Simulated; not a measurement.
# Molecular dynamics of CO + H5NSi

Input:

```yaml
crystal:
  periodic: [false, false, false]
  atoms:
    - { symbol: C, position_ang: [-0.034092, -0.896578, -2.501846] }
    - { symbol: O, position_ang: [-0.674528, -0.05446, -2.969358] }
    - { symbol: Si, position_ang: [0.316624, 0.768156, 0.935584] }
    - { symbol: "N", position_ang: [-0.263037, -0.856549, 0.544021] }
    - { symbol: H, position_ang: [1.342963, 1.127393, -0.101458] }
    - { symbol: H, position_ang: [-0.825083, 1.747762, 0.888205] }
    - { symbol: H, position_ang: [0.965847, 0.909513, 2.292637] }
    - { symbol: H, position_ang: [-1.110018, -1.248818, 0.924926] }
    - { symbol: H, position_ang: [0.281425, -1.496319, -0.012809] }
basis:
  gaussian: { orbitals: "6-31G" }
hamiltonian:
  xc: b3lyp
  dispersion: d4
md:
  timestep: 0.5
  n_steps: 166
  ensemble: nvt_nose_hoover
  temperature: 300.0
  initial_velocities: maxwell_boltzmann
  seed: 640857
  nose_hoover: { tau: 3.0, chain_length: 1 }
```

Run as:

```bash
$ dft run input.yaml --threads 1 --pin off --max-ram 2048MiB --backend cpu --events-out ev --progress --plain --runs-dir out
```

It starts from a relaxed structure.

Output, in part (step lines, the closing report, with atoms numbered from 0):

```
md step     0: t =     0.00 fs  T =   300.0 K  F+E_penalty+E_count = -12530.26797451 eV  E_kin = 0.271446 eV  conserved = -12529.99652852 eV  (24 SCF iters)
md step     1: t =     0.50 fs  T =   295.7 K  F+E_penalty+E_count = -12530.26400050 eV  E_kin = 0.267564 eV  conserved = -12529.99646333 eV  (31 SCF iters)
md step     2: t =     1.00 fs  T =   284.5 K  F+E_penalty+E_count = -12530.25340176 eV  E_kin = 0.257394 eV  conserved = -12529.99631009 eV  (31 SCF iters)
md step     3: t =     1.50 fs  T =   269.3 K  F+E_penalty+E_count = -12530.23851562 eV  E_kin = 0.243699 eV  conserved = -12529.99612007 eV  (31 SCF iters)
md step     4: t =     2.00 fs  T =   254.0 K  F+E_penalty+E_count = -12530.22222869 eV  E_kin = 0.229868 eV  conserved = -12529.99595298 eV  (30 SCF iters)
md step     5: t =     2.50 fs  T =   241.9 K  F+E_penalty+E_count = -12530.20706011 eV  E_kin = 0.218861 eV  conserved = -12529.99585040 eV  (30 SCF iters)
md step     6: t =     3.00 fs  T =   234.9 K  F+E_penalty+E_count = -12530.19454441 eV  E_kin = 0.212579 eV  conserved = -12529.99581929 eV  (30 SCF iters)
md step     7: t =     3.50 fs  T =   234.1 K  F+E_penalty+E_count = -12530.18513134 eV  E_kin = 0.211783 eV  conserved = -12529.99583577 eV  (30 SCF iters)
[... lines left out ...]
Total energy: -12530.05555622 eV, -460.4710485144 hartree
Atom 0 at    -0.324838    -1.090458    -3.382378 Å, force     0.452679    -1.671654    -1.116737 eV/Å
Atom 1 at    -0.581805    -0.160716    -2.777453 Å, force    -0.435065     1.672163     1.130549 eV/Å
Atom 2 at     0.297884     0.853273     1.133936 Å, force     1.029120     0.853051     0.088449 eV/Å
Atom 3 at    -0.115924    -0.779956     0.620437 Å, force     0.080350    -0.216871     0.747735 eV/Å
Atom 4 at     1.713475     1.397555     0.677353 Å, force    -0.675015    -0.655058     0.348266 eV/Å
Atom 5 at    -0.545842     1.965279     0.554903 Å, force    -0.327571    -0.251038     0.159366 eV/Å
Atom 6 at     0.268415     0.853242     2.666024 Å, force    -0.080166     0.012241    -0.522676 eV/Å
Atom 7 at    -0.055693    -1.072986    -0.328443 Å, force    -0.075051    -0.163175    -0.610473 eV/Å
Atom 8 at    -0.254614    -1.542690     1.279505 Å, force     0.030718     0.420341    -0.224479 eV/Å
Dipole moment:    -0.041755    -0.276682    -0.087329 e Å
```

The steps, from the saved trajectory:

```csv
time (fs),T (K),potential energy less start (eV),conserved less start (meV/atom)
0,300,0.000,0.00
2.5,242,0.061,0.08
5,266,0.096,0.07
7.5,398,0.085,0.04
10,335,0.146,0.09
12.5,274,0.157,0.10
15,338,0.069,0.05
17.5,282,0.054,0.03
20,209,0.091,0.09
22.5,302,0.055,0.02
25,319,0.110,0.06
27.5,270,0.202,0.12
30,385,0.166,0.07
32.5,378,0.138,0.07
35,244,0.148,0.08
37.5,247,0.102,0.07
40,290,0.068,0.01
42.5,233,0.149,0.10
45,307,0.168,0.07
47.5,398,0.191,0.08
50,315,0.255,0.13
52.5,310,0.219,0.11
55,341,0.124,0.06
57.5,244,0.118,0.05
60,202,0.135,0.08
62.5,284,0.125,0.04
65,316,0.204,0.11
67.5,352,0.266,0.14
70,429,0.208,0.07
72.5,288,0.189,0.08
75,202,0.177,0.07
77.5,250,0.130,0.05
80,305,0.134,0.04
82.5,290,0.207,0.11
```

All steps were run. The conserved energy stayed within 0.16 meV per atom of its start (net change 0.11 meV per atom), so the integration is sound. A run of 0.083 ps of so small a system gives no equilibrium averages. Limits of this set-up: no polarisation functions.

The same pairs are bonded in the first frame and the last. Pairs count as bonded within 1.25 times the sum of covalent radii (0.12 Å more for H–H).

Last frame:

```xyz
9
Properties=species:S:1:pos:R:3
C -0.325 -1.091 -3.382
O -0.582 -0.161 -2.777
Si 0.298 0.853 1.134
N -0.116 -0.780 0.620
H 1.714 1.398 0.677
H -0.546 1.965 0.555
H 0.268 0.853 2.666
H -0.056 -1.073 -0.328
H -0.255 -1.543 1.280
```

Time of the run: 4.4 min on 1 thread of INTEL(R) XEON(R) PLATINUM 8581C CPU @ 2.10GHz (Emerald Rapids), with other jobs on the host, peak memory 0.13 GiB.
